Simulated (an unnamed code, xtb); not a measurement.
One start relaxed at several levels (xtb for GFN2-xTB, else the unnamed code in def2-TZVP; the unnamed code runs restricted): C2H10OSi2 (intended: SMILES OCC([SiH3])[SiH3]), positions of O1 and Si5 exchanged.

```xyz
15

O     -0.4752    -1.4564     1.1080
C      0.6504     1.0563     0.5675
C      0.3808    -0.2986    -0.0929
Si    -0.6990    -0.1152    -1.6178
Si     1.3970     1.8703    -0.2951
H      1.5241     2.7321     0.1805
H     -0.3120     1.5566     0.8220
H      1.2273     0.9001     1.5069
H      1.3441    -0.7623    -0.3939
H     -1.9873     0.4846    -1.2393
H     -0.9308    -1.4377    -2.2178
H     -0.0256     0.7499    -2.5976
H      0.3731    -1.6456     2.2939
H     -1.7640    -0.8775     1.5158
H     -0.7031    -2.7566     0.4602
```
Charge 0, spin multiplicity 1.

Bonds are judged by distance (1.2 times the sum of covalent radii, 1.32 for bridging hydrogen, 1.5 where pieces are held stiffly; atoms across a flat four-ring of two O, N, S or halogen bridges, and doubly bridged s-block atoms, are not joined).

```csv
level,first stationary point,lowering from it (kcal/mol),final structure,point group,C–C bonds (Å),C–Si bonds (Å),C–H bonds (Å),lowest mode (cm⁻¹),"rough cost (core-s, shared machine)"
GFN2-xTB,minimum of the loosely bound pieces,0.0,"complex of C2H8OSi2 + H2 (closest contact O···H 2.6 Å), O[C@@H]([SiH3])C[SiH].[H][H]",C1,1.525,1.909 to 1.914,1.096 to 1.104,23,-
PBE,minimum of the loosely bound pieces,0.0,"complex of C2H8Si2 + H2O (closest contact H···H 2.6 Å), O.[SiH]CC[SiH3]",C1,1.537,1.885 to 1.909,1.102 to 1.118,23,1000
PBE0,minimum of the loosely bound pieces,0.0,?,C1,?,?,?,29,2000
```

Estimate the withheld PBE0 entries.


- PBE0, final structure: complex of C2H8Si2 + H2O (closest contact H···H 2.7 Å), O.[SiH]CC[SiH3]
- PBE0, C–C bonds (Å): 1.529
- PBE0, C–Si bonds (Å): 1.873 to 1.895
- PBE0, C–H bonds (Å): 1.094 to 1.110

Distances between the pieces and their soft modes are only loosely converged.
GFN2-xTB: Another start of this set ends 61.3 kcal/mol lower at this level (the intended structure, SMILES OCC([SiH3])[SiH3]; C1).
PBE: Another start of this set ends 35.2 kcal/mol lower at this level (the intended structure, SMILES OCC([SiH3])[SiH3]; C1).
PBE0: Another start of this set ends 37.9 kcal/mol lower at this level (the intended structure, SMILES OCC([SiH3])[SiH3]; C1).
